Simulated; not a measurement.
ClFGe, SMILES `[F][Ge][Cl]` (charge 0, multiplicity 3).

Z-matrix (Å, degrees):
```
Ge
F 1 1.7589
Cl 1 2.1839 2 116.58
```
Charge 0, spin multiplicity 3.

Give the CASSCF energy and the corrected energy for frozen-core SC-NEVPT2@CASSCF(2e,2o)/cc-pVTZ // B3LYP-D3(BJ)/def2-TZVP.


| Item | Result |
|---|---|
| CASSCF energy | -2634.3996 Ha |
| corrected energy | -2634.9793 Ha |
